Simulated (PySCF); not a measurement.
**Correlation energy of Hs¹⁰²⁺ (hassium, charge +102)**

[He] 2s2 2p2, high-spin 3P determinant. All numbers are calculated (PySCF 2.14, the non-relativistic Hamiltonian (point nucleus), in an even-tempered Gaussian basis (17 s from 110 bohr⁻², ratio 2.2; 10 p from 140 bohr⁻², ratio 2.2; 5 d from 500 bohr⁻², ratio 2.4; 5 f from 740 bohr⁻², ratio 2.4; 4 g from 1100 bohr⁻², ratio 2.4)). Frozen: nothing; 6 electrons correlated; the 11 highest virtual orbitals of each spin left out.

MP2 pair energies summed by pair of shells (mhartree):

| pair | energy | share (%) |
| --- | --- | --- |
| 2s-2s | -194.39 | 56.4 |
| 2s-2p | -69.21 | 20.1 |
| 1s-1s | -38.86 | 11.3 |
| 1s-2p | -19.64 | 5.7 |
| 1s-2s | -12.99 | 3.8 |
| 2p-2p | -9.68 | 2.8 |

Total MP2 correlation energy: -344.77 mhartree.

At this charge a non-relativistic calculation is a model, useful for the Z dependence of the correlation energy.

Spin-orbit coupling is strong in this species, so the high-spin LS determinant is a model state.
